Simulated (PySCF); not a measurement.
In(H)(F)2(OMe2) (C₂H₇F₂InO), SMILES COC.[F][InH][F] (of its parts, which are bonded in the computed structure), neutral, multiplicity 1.

The structure is a stationary point at PBE-D3(BJ)/def2-SVP. The def2 effective core potentials stand for the cores of In; spin–orbit coupling is left out.

Two levels are set side by side: PBE/def2-TZVP (PySCF) and PBE0/def2-TZVP (PySCF). Same geometry, gas phase. Differences are taken from unrounded values.

```
quantity                      PBE0
---------------------------  -----
orbital gap (eV)              8.03
highest occupied level (eV)  -9.02
lowest empty level (eV)      -0.98
dipole moment (D)             4.23
mean polarisability (bohr³)   62.3
```

Q: What does PBE give, and how far is it from PBE0? (The exact figures need the calculation; the answer reports its results.)

A: 
```
quantity                       PBE  PBE minus PBE0
---------------------------  -----  --------------
orbital gap (eV)              5.44           -2.59
highest occupied level (eV)  -7.38            1.64
lowest empty level (eV)      -1.93           -0.95
dipole moment (D)             4.11           -0.13
mean polarisability (bohr³)   66.2             3.9
```

Without exact exchange PBE keeps part of each electron's self-repulsion, which lifts occupied levels and narrows the gap. Loosely held outer electrons make PBE densities more polarisable. Differences between two approximate levels are no errors against the true value.

Rough cost on one machine, each run with all the roots and properties that it gave: PBE0 against PBE within a factor of 2.
